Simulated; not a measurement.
Reactions of C3H9BO, SMILES `CC(C)BO`.

Isolated molecules relaxed with PBE0-D4/def2-TZVP; ΔE leaves out vibrations. CBS: MP2 limit from def2 TZ/QZ plus the TZ coupled-cluster correction, frozen cores. This one scheme is used for every species, atoms too. Double bonds are as drawn, so ΔE can hold a change between cis and trans. Functionals use def2-TZVPP. B3LYP here is the variant with VWN-RPA as its local correlation; programs differ in this. Open shells (•) are unrestricted, without spin–orbit coupling. Spin–orbit coupling would lower the free atoms: a little for B, C, O. For Ge outer-core shells are correlated without core-valence functions, so the limit isn't a true one: a few kJ/mol of doubt a bond, and 10 to 20 or more in all where bonds break to atoms. Scalar relativity is left out up to krypton. One conformer a species, not always the lowest.

```json
{"reaction": "`CC(C)BO` → `CBOCC`", "CCSD(T)/CBS(def2) (kcal/mol)": "?"}
{"reaction": "`CC(C)BO` + H₂S → `CC(S)BO` + CH₄", "CCSD(T)/CBS(def2) (kcal/mol)": "-2.0"}
{"reaction": "`CC(C)BO` + `CCCCN` → `CCCCNC` + `CCBO`", "CCSD(T)/CBS(def2) (kcal/mol)": "5.9"}
{"reaction": "`CC(C)BO` + `C/N=C(\\C)N` → `C/N=C(\\C)BO` + `CC(C)N`", "CCSD(T)/CBS(def2) (kcal/mol)": "?"}
{"reaction": "`CC(C)BO` + `CCl` → `OBCCl` + `CCC`", "CCSD(T)/CBS(def2) (kcal/mol)": "-5.4"}
{"reaction": "`CC(C)BO` + CH₄ → `CBC(C)C` + H₂O", "CCSD(T)/CBS(def2) (kcal/mol)": "33.5"}
{"reaction": "`CC(C)BO` + `C[Si]N` → `CBC(C)C` + `N[Si]O`", "CCSD(T)/CBS(def2) (kcal/mol)": "1.1"}
{"reaction": "`CC(C)BO` + `[CH3][GeH]([SH])[Cl]` → `C[S][GeH]([CH3])[Cl]` + `CCBO`", "CCSD(T)/CBS(def2) (kcal/mol)": "?"}
{"reaction": "`CC(C)BO` + `BC` → `CBBO` + `CCC`", "CCSD(T)/CBS(def2) (kcal/mol)": "5.8"}
{"reaction": "`CC(C)BO` → B• + 3 C• + 9 H• + O•", "CCSD(T)/CBS(def2) (kcal/mol)": "1326.5"}
```

Question: Fill in the missing values. (Estimate.)

Answer: Computed: `CC(C)BO` → `CBOCC`: +5.2 kcal/mol; `CC(C)BO` + `C/N=C(\C)N` → `C/N=C(\C)BO` + `CC(C)N`: +8.7 kcal/mol; `CC(C)BO` + `[CH3][GeH]([SH])[Cl]` → `C[S][GeH]([CH3])[Cl]` + `CCBO`: +3.7 kcal/mol.

Largest T1 diagnostic: 0.014, for B•.

Wall-clock times of runs on species here (3 to 19 atoms): PBE0-D4/def2-TZVPP single point (22 runs), 0.2 to 16 s each on 2 to 4 threads, plus one NVIDIA H100 GPU for 2 of the runs; PBE0-D4/def2-TZVP vibrational analysis (18 runs), 0.8 s to 5 min each on 2 to 4 threads, plus one NVIDIA H100 GPU for 3 of the runs. They ran on various AMD EPYC, Arm Neoverse and Intel Xeon processors (where recorded). Some hosts and some GPUs were shared, and the program was a development build.
